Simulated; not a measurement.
All-electron atom: Po26+ in [Kr] 4d10 4f12. All-electron calculation, Dirac Kohn-Sham, relativistic LDA (MacDonald-Vosko exchange, VWN5 correlation), spin-unpolarised, spherical densities, finite nucleus; open shells fill j = l - 1/2 first; Fermi nuclear charge, rms radius 5.5628 fm. Program: a radial shooting solver on a logarithmic mesh with Libxc functionals.

Unscreened Slater integrals over Kohn-Sham orbitals (hartree). Large and small components are both included.

F0(4f7/2,4f7/2): 2.2785
F2(4f7/2,4f7/2): 1.1811
F4(4f7/2,4f7/2): 0.76400
F6(4f7/2,4f7/2): 0.55674
F0(4f7/2,4f5/2): 2.2913
F2(4f7/2,4f5/2): 1.1862
F4(4f7/2,4f5/2): 0.76697
G2(4f7/2,4f5/2): 1.1777
G4(4f7/2,4f5/2): 0.76176
G6(4f7/2,4f5/2): 0.55508
F0(4f7/2,4d5/2): 2.2326
F2(4f7/2,4d5/2): 1.1146
F4(4f7/2,4d5/2): 0.72353
G1(4f7/2,4d5/2): 1.2188
G3(4f7/2,4d5/2): 0.81242
G5(4f7/2,4d5/2): 0.58835
F0(4f7/2,4d3/2): 2.2609
F2(4f7/2,4d3/2): 1.1319
G3(4f7/2,4d3/2): 0.82904
G5(4f7/2,4d3/2): 0.59913
F0(4f5/2,4f5/2): 2.3043
F2(4f5/2,4f5/2): 1.1916
F4(4f5/2,4f5/2): 0.77022
F0(4f5/2,4d5/2): 2.2442
F2(4f5/2,4d5/2): 1.1162
F4(4f5/2,4d5/2): 0.72328
G1(4f5/2,4d5/2): 1.2113
G3(4f5/2,4d5/2): 0.80786
G5(4f5/2,4d5/2): 0.58514
F0(4f5/2,4d3/2): 2.2731
F2(4f5/2,4d3/2): 1.1342
G1(4f5/2,4d3/2): 1.2527
G3(4f5/2,4d3/2): 0.83137
F0(4d5/2,4d5/2): 2.2190
F2(4d5/2,4d5/2): 1.1325
F4(4d5/2,4d5/2): 0.76499
F0(4d5/2,4d3/2): 2.2455
F2(4d5/2,4d3/2): 1.1433
G2(4d5/2,4d3/2): 1.1371
G4(4d5/2,4d3/2): 0.76830
F0(4d3/2,4d3/2): 2.2733
F2(4d3/2,4d3/2): 1.1563

Timing: the run behind this took 0.12 s (wall time) on one thread (processor not recorded).
